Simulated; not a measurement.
Reactions of `C[O][Sn][S]C`.

Computed with an electronic-structure code on PBE0-D4/def2-TZVP structures; ΔE is electronic, products minus reactants. CCSD(T)/CBS is the MP2 limit (def2-TZVPP, def2-QZVPP) plus CCSD(T) − MP2 in def2-TZVPP, frozen cores. This one scheme is used for every species. DFT in def2-TZVPP. B3LYP here is the variant with VWN-RPA as its local correlation; programs differ in this. Triplets are unrestricted, without spin–orbit coupling. Elements past krypton have def2 core potentials. For Br, Mg, Se, Sn outer-core shells are correlated without core-valence functions, which leaves a few kJ/mol of doubt a bond. Scalar relativity is left out up to krypton. One conformer a species, not always the lowest.

```json
{"reaction": "`C[O][Sn][S]C` + CH₃OH → `C[O][Sn][O]C` + CH₃SH", "B3LYP-D4 (eV)": "0.22", "PBE-D4 (eV)": "0.27", "PBE0-D4 (eV)": "0.30"}
{"reaction": "`C[O][Sn][S]C` + HCl → `C[S][Sn][Cl]` + CH₃OH", "B3LYP-D4 (eV)": "-0.88", "PBE-D4 (eV)": "-0.88", "PBE0-D4 (eV)": "-0.95"}
{"reaction": "`C[O][Sn][S]C` → `[CH2]` (triplet) + `C[S][Sn][OH]`", "B3LYP-D4 (eV)": "3.83", "PBE-D4 (eV)": "3.92", "PBE0-D4 (eV)": "3.81"}
{"reaction": "`C[O][Sn][S]C` + `O[SiH2][SeH]` → `C[Se][SiH2]O` + `C[S][Sn][OH]`", "B3LYP-D4 (eV)": "-0.52", "PBE-D4 (eV)": "-0.56", "PBE0-D4 (eV)": "-0.57"}
{"reaction": "`C[O][Sn][S]C` + `O[SiH3]` → `C[S][Sn][O][SiH3]` + CH₃OH", "B3LYP-D4 (eV)": "-0.33", "PBE-D4 (eV)": "-0.30", "PBE0-D4 (eV)": "-0.34"}
{"reaction": "`C[O][Sn][S]C` + H₂S → `C[S][Sn][SH]` + CH₃OH", "B3LYP-D4 (eV)": "-0.52", "PBE-D4 (eV)": "-0.57", "PBE0-D4 (eV)": "-0.63"}
{"reaction": "`C[O][Sn][S]C` + H₂O → `C[S][Sn][OH]` + CH₃OH", "B3LYP-D4 (eV)": "-0.07", "PBE-D4 (eV)": "-0.09", "PBE0-D4 (eV)": "-0.10"}
{"reaction": "`C[O][Sn][S]C` + NH₃ → `C[O][Sn][NH2]` + CH₃SH", "B3LYP-D4 (eV)": "0.53", "PBE-D4 (eV)": "0.56", "PBE0-D4 (eV)": "0.55"}
{"reaction": "`C[O][Sn][S]C` + HBr → `C[O][Sn][Br]` + CH₃SH", "B3LYP-D4 (eV)": "-0.75", "PBE-D4 (eV)": "-0.71", "PBE0-D4 (eV)": "-0.75"}
{"reaction": "`C[O][Sn][S]C` + `[OH][Mg][SH]` → `C[O][Mg][SH]` + `C[S][Sn][OH]`", "B3LYP-D4 (eV)": "-0.07", "PBE-D4 (eV)": "-0.09", "PBE0-D4 (eV)": "-0.10"}
```

Question: Give the CCSD(T)/CBS values in the same order. (Best estimate.)

Answer: The calculation gave: 0.22, -0.85, 3.83, -0.59, -0.34, -0.53, -0.06, 0.49, -0.76, -0.07 eV.

Largest T1 diagnostic: 0.017, for `C[O][Sn][O]C`.

Wall-clock times of runs on species here (2 to 11 atoms): PBE0-D4/def2-TZVPP single point (21 runs), 0.2 to 8 s each on 2 to 4 threads, plus one NVIDIA H100 GPU for one of the runs; B3LYP-D4/def2-TZVPP single point (21 runs), 0.25 to 10 s each on 2 to 4 threads, plus one NVIDIA H100 GPU for one of the runs; MP2/def2-QZVPP single point (11 runs), 3.8 to 25 s each on 2 to 4 threads, plus one NVIDIA H100 GPU for 2 of the runs; PBE0-D4/def2-TZVP vibrational analysis (16 runs), 0.8 s to 2.9 min each on 2 to 4 threads. They ran on various AMD EPYC, Arm Neoverse and Intel Xeon processors (where recorded). Some hosts and some GPUs were shared with other jobs. The program was a development build.
